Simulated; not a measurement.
The numbers below are computed, except where a source is named.
Correlation energies from several functionals, in hartree. Species: Hg [Hg]; Rn3+ [Hg] 6p3; Rg [Rn] 5f14 6d10 7s1; Ne9+ 1s1. Level of theory: non-relativistic Kohn-Sham, r2SCAN, spin-polarised, spherical densities, point nucleus; meta-GGA in the generalised Kohn-Sham scheme (a radial shooting solver on a logarithmic mesh with Libxc functionals). Every spin shell is full or empty, so the densities are truly spherical. Functionals are evaluated on that one density, not self-consistently.

functional,Hg,Rn3+,Rg,Ne9+
PW92,-8.3229,-8.8248,-12.087,-0.049859
PZ,-8.3297,-8.8316,-12.104,-0.050283
PBE,-4.9051,-5.1975,-7.3524,-0.0061682
LYP,-4.3445,-4.5510,-6.1978,0
P86,-5.5126,-5.8404,-8.2142,-0.0049189
PW91,-5.2599,-5.5791,-7.8515,-0.0092400
AM05,-7.8417,-8.3301,-11.470,-0.043497
Tao-Mo,-4.7954,-5.0842,-7.2239,0

Run times: 4 timed runs behind this needed 0.09 to 0.58 s of wall time each, on one thread (processor not recorded).
